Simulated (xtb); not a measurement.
C2H6O2, charge +1, doublet, from a rough starting geometry (a state made from the parent by changing its charge; the spin is typed, not shown lowest); xtb with GFN2-xTB.

The xtb input:
```
$ xtb mol.xyz --gfn 2 --chrg 1 --uhf 1 --opt vtight --json

# file mol.xyz
10

O      1.34415170    -0.67154290     0.16239900
C      0.58877951     0.50659697    -0.10406896
C     -0.93812705     0.09500262    -0.36796971
O     -1.46273485    -0.65565989     0.79040358
H      2.24187145    -0.44299964     0.32815106
H      0.62211145     1.18111163     0.80019560
H      0.97349995     1.06093430    -0.92441206
H     -1.49046081     0.90789675    -0.55212807
H     -0.93767339    -0.61436800    -1.23632771
H     -0.87959676    -1.24945109     1.00260093
```

What the program printed (banner, timings and long lists left out):

```
   ID    Z sym.   atoms
    1    8 O      1, 4
    2    6 C      2, 3
    3    1 H      5-10

           -------------------------------------------------
          |                Calculation Setup                |
           -------------------------------------------------

           -------------------------------------------------
          |                 G F N 2 - x T B                 |
           -------------------------------------------------

          ...................................................
          :                      SETUP                      :
          :.................................................:
          :  # basis functions                  22          :
          :  # atomic orbitals                  22          :
          :  # shells                           14          :
          :  # electrons                        25          :
          :  max. iterations                   250          :
          :  Hamiltonian                  GFN2-xTB          :
          :  restarted?                      false          :
          :  GBSA solvation                  false          :
          :  PC potential                    false          :
          :  electronic temp.          300.0000000     K    :
          :  accuracy                    1.0000000          :
          :  -> integral cutoff          0.2500000E+02      :
          :  -> integral neglect         0.1000000E-07      :
          :  -> SCF convergence          0.1000000E-05 Eh   :
          :  -> wf. convergence          0.1000000E-03 e    :
          :  Broyden damping             0.4000000          :
          :  net charge                          1          :
          :  unpaired electrons                  1          :
          ...................................................

 iter      E             dE          RMSdq      gap      omega  full diag
   1    -15.0409230 -0.150409E+02  0.353E+00   10.94       0.0  T
   2    -15.0012597  0.396633E-01  0.295E+00   10.98       1.0  T
   3    -14.9787065  0.225532E-01  0.285E+00   10.30       1.0  T
   4    -15.0245412 -0.458347E-01  0.156E+00   10.93       1.0  T
   5    -15.0394359 -0.148946E-01  0.942E-01   10.97       1.0  T
   6    -15.0470664 -0.763055E-02  0.396E-01   11.00       1.0  T
   7    -15.0400094  0.705700E-02  0.847E-01   10.97       1.0  T
   8    -15.0471123 -0.710285E-02  0.277E-01   11.03       1.0  T
   9    -15.0471801 -0.678350E-04  0.264E-01   11.00       1.0  T
  10    -15.0479741 -0.794012E-03  0.361E-02   11.01       1.0  T
  11    -15.0479859 -0.118115E-04  0.147E-02   11.01       2.2  T
  12    -15.0479883 -0.236837E-05  0.142E-03   11.01      22.3  T
  13    -15.0479879  0.421749E-06  0.619E-03   11.01       5.1  T
  14    -15.0479883 -0.437960E-06  0.240E-04   11.01     131.7  T
  15    -15.0479883 -0.312259E-09  0.339E-05   11.01     933.8  T

   *** convergence criteria satisfied after 15 iterations ***

         :::::::::::::::::::::::::::::::::::::::::::::::::::::
         ::                     SUMMARY                     ::
         :::::::::::::::::::::::::::::::::::::::::::::::::::::
         :: total energy             -14.886976183100 Eh    ::
         :: gradient norm              0.275043915892 Eh/a0 ::
         :: HOMO-LUMO gap             11.013264634574 eV    ::
         ::.................................................::
         :: SCC energy               -15.047986868200 Eh    ::
         :: -> isotropic ES            0.127395213533 Eh    ::
         :: -> anisotropic ES         -0.005985015540 Eh    ::
         :: -> anisotropic XC          0.001975252492 Eh    ::
         :: -> dispersion             -0.002821504832 Eh    ::
         :: repulsion energy           0.161010685100 Eh    ::
         :: add. restraining           0.000000000000 Eh    ::
         :: total charge               1.000000000000 e     ::
         :::::::::::::::::::::::::::::::::::::::::::::::::::::

[...]
 * total energy  :   -14.9300169 Eh     change       -0.2118461E-04 Eh
 * total energy  :   -14.9300286 Eh     change       -0.1173528E-04 Eh
 * total energy  :   -14.9300334 Eh     change       -0.4760023E-05 Eh
 * total energy  :   -14.9300425 Eh     change       -0.9106705E-05 Eh
 * total energy  :   -14.9300454 Eh     change       -0.2962969E-05 Eh
 * total energy  :   -14.9300462 Eh     change       -0.8122504E-06 Eh
 * total energy  :   -14.9300466 Eh     change       -0.3614432E-06 Eh
 * total energy  :   -14.9300470 Eh     change       -0.3763549E-06 Eh
 * total energy  :   -14.9300475 Eh     change       -0.4675732E-06 Eh
 * total energy  :   -14.9300479 Eh     change       -0.4521889E-06 Eh
 * total energy  :   -14.9300481 Eh     change       -0.2351896E-06 Eh
 * total energy  :   -14.9300482 Eh     change       -0.6020881E-07 Eh
   *** GEOMETRY OPTIMIZATION CONVERGED AFTER 30 ITERATIONS ***
         :: total energy             -14.930048199543 Eh    ::
[...]
         8        2.0000           -0.7593948             -20.6642
         9        2.0000           -0.7496751             -20.3997
        10        2.0000           -0.7238582             -19.6972
        11        2.0000           -0.6914596             -18.8156
        12        2.0000           -0.6598032             -17.9542
        13        1.0000           -0.6265598             -17.0496 (HOMO)
        14                         -0.2066162              -5.6223 (LUMO)
        15                         -0.1430921              -3.8937
        16                         -0.1408847              -3.8337
        17                         -0.1065896              -2.9004
        18                         -0.0891401              -2.4256
        19                         -0.0417754              -1.1368
        20                          0.0070728               0.1925
        21                          0.0283924               0.7726
        22                          0.0745614               2.0289
      -------------------------------------------------------------
                  HL-Gap            0.4199436 Eh           11.4272 eV
             Fermi-level           -0.5298847 Eh          -14.4189 eV

     #   Z          covCN         q      C6AA      α(0)
     1   8 O        1.658    -0.329    19.518     5.964
     2   6 C        3.672     0.054    19.904     6.395
     3   6 C        3.671     0.064    19.741     6.369
     4   8 O        1.657    -0.241    18.002     5.728
     5   1 H        0.805     0.361     0.562     1.178
     6   1 H        0.922     0.153     1.372     1.832
     7   1 H        0.922     0.153     1.374     1.833
     8   1 H        0.921     0.198     1.107     1.645
     9   1 H        0.921     0.199     1.106     1.645
    10   1 H        0.803     0.388     0.508     1.120

 Mol. C6AA /au·bohr⁶  :        548.086696
 Mol. C8AA /au·bohr⁸  :      11469.005565
 Mol. α(0) /au        :         33.708123

Wiberg/Mayer (AO) data.
largest (>0.10) Wiberg bond orders for each atom

 ---------------------------------------------------------------------------
     #   Z sym  total        # sym  WBO       # sym  WBO       # sym  WBO
 ---------------------------------------------------------------------------
     1   8 O    2.197 --     2 C    1.080     5 H    0.851
     2   6 C    3.950 --     1 O    1.080     3 C    1.028     7 H    0.866
                             6 H    0.866
     3   6 C    3.941 --     4 O    1.170     2 C    1.028     8 H    0.822
                             9 H    0.822
     4   8 O    2.302 --     3 C    1.170    10 H    0.813
     5   1 H    0.869 --     1 O    0.851
     6   1 H    0.972 --     2 C    0.866
     7   1 H    0.972 --     2 C    0.866
     8   1 H    0.950 --     3 C    0.822
     9   1 H    0.950 --     3 C    0.822
    10   1 H    0.850 --     4 O    0.813
 ---------------------------------------------------------------------------

Topologies differ in total number of bonds
Writing topology from bond orders to xtbtopo.mol

molecular dipole:
                 x           y           z       tot (Debye)
 q only:        0.311       0.444      -0.251
   full:        0.671       0.611      -0.290       2.422
molecular quadrupole (traceless):
                xx          xy          yy          xz          yz          zz
 q only:        3.537      -0.756      -1.343       2.246      -2.220      -2.195
  q+dip:        3.903      -1.365      -2.162       2.436      -0.768      -1.741
   full:        3.830      -1.391      -1.950       2.558      -1.305      -1.879

optimized geometry written to: xtbopt.xyz

           -------------------------------------------------
          | TOTAL ENERGY              -14.930048199543 Eh   |
          | GRADIENT NORM               0.000016369394 Eh/α |
          | HOMO-LUMO GAP              11.427246226641 eV   |
           -------------------------------------------------
```
